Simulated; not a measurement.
Cost and result for the atomization energy of `NBNC=O` (10 atoms, 9 bonds).

```xyz
10

N    -0.033   -1.610    0.975
B    -0.452   -0.602    0.103
N     0.381    0.556   -0.117
C     0.095    1.615   -0.942
O    -0.896    1.739   -1.611
H     0.832   -1.607    1.488
H    -0.596   -2.424    1.144
H    -1.493   -0.690   -0.462
H     1.267    0.644    0.357
H     0.896    2.380   -0.936
```

The species carries charge 0 and has multiplicity 1. Geometry: relaxed with PBE0-D4/def2-TZVP. It is one conformer, not always the lowest. Program: an electronic-structure code. All runs use 2 threads of an Arm Neoverse N1 on a shared host. Times are those of one run each, without the atoms' runs, and a repeat can differ threefold. Electronic energies, without spin–orbit coupling; frozen cores. CCSD(T)/CBS adds CCSD(T) − MP2 in def2-TZVPP to the MP2 limit, and its time is that of the two runs behind it. T1 = 0.015. B3LYP takes the VWN-RPA correlation (the form of Gaussian; ORCA's B3LYP/G).

CCSD(T)/CBS is a level of theory with its own doubt, some kJ/mol a heavy atom from the limit and from the frozen cores, so smaller differences don't rank the functionals.

```
                             level  functions  wall time  atomization (kcal/mol)  difference from CCSD(T)/CBS  per bond
            LDA (SPW92)/def2-TZVPP        225      2.6 s                  1137.8                        165.9      18.4
   PBE-D4/def2-TZVPP (with forces)        225      5.5 s                  1011.4                         39.5       4.4
                PBE0-D4/def2-TZVPP        225      5.5 s                   982.1                         10.2       1.1
               BHLYP-D4/def2-TZVPP        225        6 s                   942.9                        -29.0      -3.2
           CAM-B3LYP-D4/def2-TZVPP        225        7 s                   987.5                         15.6       1.7
 B3LYP-D4/def2-TZVPP (with forces)        225        9 s                   983.7                         11.8       1.3
r2SCAN-D4/def2-TZVPP (with forces)        225       11 s                   978.4                          6.5       0.7
                 B2PLYP/def2-TZVPP        225       11 s                   971.3                         -0.6      -0.1
                  CCSD(T)/def2-SVP         95       11 s                   919.2                        -52.7      -5.9
                 B97M-V/def2-TZVPP        225       20 s                   977.7                          5.8       0.6
                    MP2/def2-QZVPP        435       47 s                   984.2                         12.3       1.4
                CCSD(T)/def2-TZVPP        225    4.7 min                   943.0                        -28.9      -3.2
                 CCSD(T)/CBS(def2)          –    5.4 min                   971.9                          0.0       0.0
```

From BLYP to BHLYP (50 % exact exchange), in def2-TZVPP and without D4, the atomization energy moves by −43.9 kcal/mol: exact exchange takes away binding that semilocal exchange gives to molecules. At CCSD(T), def2-SVP lies −52.7 kcal/mol from the extrapolated value and def2-TZVPP −29.0 kcal/mol: correlation converges slowly with the basis, and small sets miss more of it in the bonded molecule than in its fragments. The D4 term adds +5.8 kcal/mol with B3LYP and +3.0 kcal/mol with PBE0; it sums over pairs of atoms, weighted by their polarisabilities, and B3LYP, whose exchange is more repulsive, gets the larger term.
